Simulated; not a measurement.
The numbers below are computed, except where a source is named.
Effect of the nuclear size on the mendelevium ion Md2+, [Rn] 5f13. Level of theory: Dirac Kohn-Sham, BLYP, spin-unpolarised, spherical densities, finite nucleus; open shells fill j = l - 1/2 first; Fermi nuclear charge, rms radius 5.89 fm (a radial shooting solver on a logarithmic mesh with Libxc functionals). The rms radius is varied about that value; shifts are against it.

rms radius (fm)	total energy shift (eV)	density at nucleus (e/bohr^3)	1s1/2 shift (meV)	2s1/2 shift (meV)	5p1/2 shift (meV)	6s1/2 shift (meV)	6p1/2 shift (meV)	5f7/2 shift (meV)	7s1/2 (empty) shift (meV)
5.1792	-201	1.456e+07	-75300	-14100	-27.8	-52.1	-4.65	2.94	-6.47
5.5563	-95.6	1.385e+07	-35800	-6680	-13.3	-24.8	-2.21	1.40	-3.08
5.8921	0	1.328e+07	0.000	0.000	0.000	0.000	0.000	0.000	0.000
6.4224	154	1.249e+07	57800	10800	21.5	39.9	3.58	-2.26	4.96
7.0234	334	1.172e+07	125000	23300	46.6	86.3	7.77	-4.89	10.7

Slopes of the eigenvalues against <r^2> in GHz/fm^2, as finite differences over the two radii next to the reference (eigenvalue slopes, not the field-shift constants of lines): 1s1/2 2180000, 2s1/2 407000, 5p1/2 810, 6s1/2 1510, 6p1/2 135, 5f7/2 -85.3, 7s1/2 (empty) 187.

Cost: 5 timed runs behind this took 0.2 s of wall time each, on one thread (processor not recorded).
